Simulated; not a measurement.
Reaction (ligand exchange at the Si–N bond): `N[SiH2][SeH]` + `OCF` → `FCO[SiH2][SeH]` + NH₃

Isolated molecules relaxed with PBE0-D4/def2-TZVP; ΔE leaves out vibrations. CCSD(T)/CBS is the MP2 limit (def2-TZVPP, def2-QZVPP) plus CCSD(T) − MP2 in def2-TZVPP, frozen cores. This one scheme is used for every species. Functionals use def2-TZVPP. B3LYP here is the variant with VWN-RPA as its local correlation; programs differ in this. For Se outer-core shells are correlated without core-valence functions, which leaves a few kJ/mol of doubt a bond. Scalar relativity is left out up to krypton. Each species was taken in one conformer, which may not be the lowest.

```
             level  ΔE (kJ/mol)
          B3LYP-D4        -40.2
            B2PLYP        -38.3
             B3LYP        -35.3
     HF/def2-TZVPP        -39.1
    MP2/def2-TZVPP        -40.8
CCSD(T)/def2-TZVPP        -40.6
    MP2/def2-QZVPP        -40.9
    CCSD/CBS(def2)        -39.9
```

Problem. What does CCSD(T)/CBS give? (Estimate.)

Solution. The calculation gave: -40.4 kJ/mol. The listed levels differ from it by 0.2, 2.1, 5.1, 1.3, -0.4, -0.2, -0.5, 0.5 kJ/mol.

Largest T1 diagnostic among the species: 0.011.

The D4 term adds −4.9 kJ/mol with B3LYP and −2.9 kJ/mol with PBE0; it sums over pairs of atoms, weighted by their polarisabilities, and B3LYP, whose exchange is more repulsive, gets the larger term.

CCSD(T)/CBS has its own doubt, a few kJ/mol and more with outer-core shells, so smaller differences from it don't rank the levels.

Wall times of runs on species here (4 to 10 atoms): PBE0-D4/def2-TZVPP single point (4 runs), 0.46 to 3.6 s each on 2 to 4 threads; CCSD(T)/def2-QZVPP single point, 10 s on 2 threads; PBE0-D4/def2-TZVP relaxation (4 runs), 2.4 to 92 s each on 2 to 4 threads; CCSD(T)/def2-TZVPP single point (4 runs), 1.6 s to 2.4 min each on 2 to 4 threads. They ran on various AMD EPYC, Arm Neoverse and Intel Xeon processors (where recorded). Some hosts were shared, so the times are rough. The program was a development build.
